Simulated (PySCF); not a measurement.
The dipole of `C#C[Si@@](C)(P)[SiH2]C=C` from its density and from atomic charges.

Coordinates (GFN2-xTB, Å) and charges (e) from the PBE0/pcSseg-1 density (PySCF):

```
atom       x       y       z  Mulliken      IAO  Hirshfeld  ESP-fitted
  C1  -0.730  -3.483   1.382   -0.2397  -0.1971    -0.0911     -0.3268
  C2  -0.738  -2.364   0.940   -0.1430  -0.3153    -0.1623     -0.1755
 Si3  -0.732  -0.618   0.298   +0.4452  +0.6064    +0.2678     +0.5170
  C4  -1.400  -0.676  -1.494   -0.5870  -0.6943    -0.2107     -0.5201
  P5  -2.345   0.417   1.515   -0.1604  -0.0814    -0.0128     -0.3368
 Si6   1.437   0.275   0.430   +0.4488  +0.4589    +0.2418     -0.0106
  C7   1.487   1.896  -0.530   -0.4824  -0.4124    -0.1370     -0.0514
  C8   2.038   2.054  -1.724   -0.1525  -0.2789    -0.0820     -0.4145
  H9  -0.729  -4.466   1.761   +0.0603  +0.2019    +0.0964     +0.2920
 H10  -2.419  -1.054  -1.520   +0.1561  +0.1642    +0.0445     +0.1474
 H11  -0.788  -1.319  -2.118   +0.1461  +0.1603    +0.0434     +0.1326
 H12  -1.403   0.315  -1.940   +0.1435  +0.1566    +0.0384     +0.1339
 H13  -1.912   1.694   1.193   +0.0442  -0.0119    -0.0146     +0.1017
 H14  -1.612   0.409   2.689   +0.0628  -0.0008    -0.0102     +0.1064
 H15   2.443  -0.633  -0.132   -0.0592  -0.1010    -0.0723     -0.0039
 H16   1.826   0.573   1.817   -0.0550  -0.1024    -0.0757     -0.0388
 H17   1.004   2.755  -0.076   +0.1324  +0.1509    +0.0411     +0.0908
 H18   2.027   2.995  -2.254   +0.1213  +0.1512    +0.0496     +0.1715
 H19   2.536   1.241  -2.227   +0.1184  +0.1451    +0.0459     +0.1850
```

Question: Form Σ q r in debye for every column and set it beside the full dipole.

Answer: The full density gives (0.90, 0.46, -0.79) D, 1.28 D in size; dipole vectors point from the negative to the positive end.

```json
{"scheme": "Mulliken", "μx": "1.34", "μy": "2.51", "μz": "-0.60", "size (D)": "2.91", "share of the full size (%)": "227", "angle to the full dipole (°)": "41"}
{"scheme": "IAO", "μx": "0.48", "μy": "0.29", "μz": "0.10", "size (D)": "0.57", "share of the full size (%)": "44", "angle to the full dipole (°)": "48"}
{"scheme": "Hirshfeld", "μx": "0.07", "μy": "0.39", "μz": "-0.19", "size (D)": "0.44", "share of the full size (%)": "34", "angle to the full dipole (°)": "46"}
{"scheme": "ESP-fitted", "μx": "0.82", "μy": "0.43", "μz": "-0.85", "size (D)": "1.26", "share of the full size (%)": "98", "angle to the full dipole (°)": "4"}
```

Question: Which set comes closest?

Answer: Length of the difference vector: ESP-fitted 0.10 D, IAO 1.00 D, Hirshfeld 1.03 D, Mulliken 2.11 D. Closest: ESP-fitted. 

Question: What is left for the Hirshfeld atoms' own dipoles?

Answer: The shares of the density sum to the whole, so what Σ q r misses lies in dipoles about the nuclei. The atomic dipoles sum to (0.90, 0.46, -0.79) − (0.07, 0.39, -0.19) = (0.83, 0.07, -0.60) D, 1.03 D in size.

Question: With the origin at the mean of the coordinates, (-0.001, 0.000, -0.105) Å, which are the largest single terms, by size, of the Hirshfeld dipole along the direction of the full one?

Answer: C2 +1.57, H9 -1.51, C7 -1.31, Si3 -1.27, C8 -1.25 D; all 19 atoms together +0.30 D. The single terms depend on the origin, their sum doesn't.

Question: Give the size of the full dipole in other units.

Answer: 1.28 D = 0.504 au = 0.267 e·Å = 4.28 × 10⁻³⁰ C·m.

One conformer (not necessarily the lowest) at the GFN2-xTB geometry, without solvent, vibrations or thermal averaging.

Conformer computed: `[CH:1]#[C:2][Si@@:3]([CH3:4])([PH2:5])[SiH2:6][CH:7]=[CH2:8]`: C2–Si3–Si6–C7 169°, Si3–Si6–C7–C8 -104°, H–P5–Si3–C2 163°, H–P5–Si3–C2 71°.

The PBE0/pcSseg-1 NMR shielding run behind this (19 atoms in its input) took 58 s of wall time on one thread of Arm Neoverse V1, with a peak memory of 1 GiB. The host was shared, so the time is rough.
